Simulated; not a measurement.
Reactions of BGaGeH₆O (`O[BH][GaH][GeH3]`).

Program: an electronic-structure code. Geometries: PBE0-D4/def2-TZVP. ΔE: electronic, gas phase. CCSD(T)/CBS is the MP2 limit (def2-TZVPP, def2-QZVPP) plus CCSD(T) − MP2 in def2-TZVPP, frozen cores. This one scheme is used for every species. DFT in def2-TZVPP. B3LYP here is the variant with VWN-RPA as its local correlation; programs differ in this. For Ga, Ge outer-core shells are correlated without core-valence functions, which leaves a few kJ/mol of doubt a bond. Scalar relativity is left out up to krypton. Each species was taken in one conformer, which may not be the lowest.

| reaction | HF/CBS(def2) (eV) | B3LYP-D4 (eV) | CCSD(T)/CBS(def2) (eV) |
| --- | --- | --- | --- |
| `O[BH][GaH][GeH3]` + `CCO` → `CCOBO` + `[GaH2][GeH3]` | -1.90 | -1.69 | -1.64 |
| `O[BH][GaH][GeH3]` + `C=C` → `C=[CH][GaH][GeH3]` + `BO` | -0.25 | -0.20 | -0.24 |
| `O[BH][GaH][GeH3]` + `[SiH3]S` → `[SiH3][S][GeH3]` + `O[BH][GaH2]` | -0.17 | -0.06 | -0.07 |
| `O[BH][GaH][GeH3]` + `CSS` → `CS[S][GeH3]` + `O[BH][GaH2]` | -0.10 | -0.04 | -0.03 |
| `O[BH][GaH][GeH3]` + H₂O → `OBO` + `[GaH2][GeH3]` | -1.89 | -1.65 | -1.56 |
| `O[BH][GaH][GeH3]` + H₂ → `[GaH2][GeH3]` + `BO` | -0.73 | -0.38 | -0.35 |
| `O[BH][GaH][GeH3]` + `N#CO` → `N#COBO` + `[GaH2][GeH3]` | -1.79 | -1.53 | -1.48 |
| `O[BH][GaH][GeH3]` → `O[BH][GaH2]` + `[GeH2]` | 1.82 | 2.06 | 2.22 |
| `O[BH][GaH][GeH3]` + H₂O → `[OH][GaH][GeH3]` + `BO` | -1.10 | -0.96 | -0.91 |
| `O[BH][GaH][GeH3]` + H₂ → `O[BH][GaH2]` + GeH₄ | -0.07 | 0.24 | 0.27 |

Largest T1 diagnostic: 0.015, for `N#COBO`.

Wall-clock times of runs on species here (2 to 12 atoms): PBE0-D4/def2-TZVPP single point (20 runs), 0.05 to 7.5 s each; PBE0-D4/def2-TZVP vibrational analysis (18 runs), 0.15 s to 2.5 min each. They ran on 2 to 4 threads of various AMD EPYC, Arm Neoverse and Intel Xeon processors (where recorded). Some hosts were shared with other jobs. The program was a development build.
